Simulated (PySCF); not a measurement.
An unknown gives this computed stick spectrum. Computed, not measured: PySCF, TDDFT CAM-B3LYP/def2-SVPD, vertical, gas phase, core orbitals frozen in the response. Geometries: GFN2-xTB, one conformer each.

```csv
state,E (eV),λ (nm),f
S1,7.70,161.0,0.021
S2,8.02,154.5,0.013
S3,8.42,147.3,0.0006
S4,8.50,145.9,0.055
S5,8.69,142.8,0.018
S6,8.77,141.4,0.020
S7,8.92,139.1,0.0078
S8,8.97,138.1,0.032
```

Triplets computed (Tamm–Dancoff): 7.46, 7.81, 8.16 eV.

Orbital energies (eV): HOMO-3 -11.34, HOMO-2 -11.12, HOMO-1 -9.88, HOMO -9.44, LUMO 1.26, LUMO+1 1.75, LUMO+2 1.92.

Task: Which candidate is it? All have the formula C4H8F2O2.
A. `COC(F)(CF)OC`
B. `CCOCOC(F)F`
C. `COC(OC)C(F)F`
D. `CC(OCF)OCF`

Result: C. Its S1, at 7.70 eV, is the lowest among the candidates; the nearest of the others has S1 at 8.13 eV. S1 is HOMO→LUMO (79%). Löwdin shares by element: HOMO oxygen 48% or more, carbon 25% or more (atoms not listed hold the other 27%); LUMO carbon 39% or more, hydrogen 8% or more (atoms not listed hold the other 53%). At the same level the other candidates give, for their lowest levels:
- `CCOCOC(F)F`: 8.18 eV (f 0.009); 8.78 eV (f 0.023); 8.90 eV (f 0.053); 9.16 eV (f 0.017); 9.23 eV (f 0.021); T1 7.99 eV; HOMO -10.09, LUMO 1.18 eV
- `CC(OCF)OCF`: 8.57 eV (f 0.012); 9.00 eV (f 0.018); 9.11 eV (f 0.038); 9.20 eV (f 0.023); 9.28 eV (f 0.002); T1 8.37 eV; HOMO -10.21, LUMO 1.28 eV
- `COC(F)(CF)OC`: 8.13 eV (f 0.002); 8.52 eV (f 0.009); 8.92 eV (f 0.007); 9.02 eV (f 0.021); 9.09 eV (f 0.017); T1 7.97 eV; HOMO -9.90, LUMO 1.23 eV

Shape of the structure used: `[CH3:1][O:2][CH:3]([O:4][CH3:5])[CH:6]([F:7])[F:8]`: C1–O2–C3–O4 61°, O2–C3–O4–C5 -172°, O2–C3–C6–F7 145°.

Time and hardware: 4 timed runs behind this (TDDFT CAM-B3LYP/def2-SVPD; inputs of 16 atoms) needed 69 s to 2 min of wall time each, on one thread of Arm Neoverse N1 or Arm Neoverse V2. The hosts were shared with other jobs, which can slow a run.
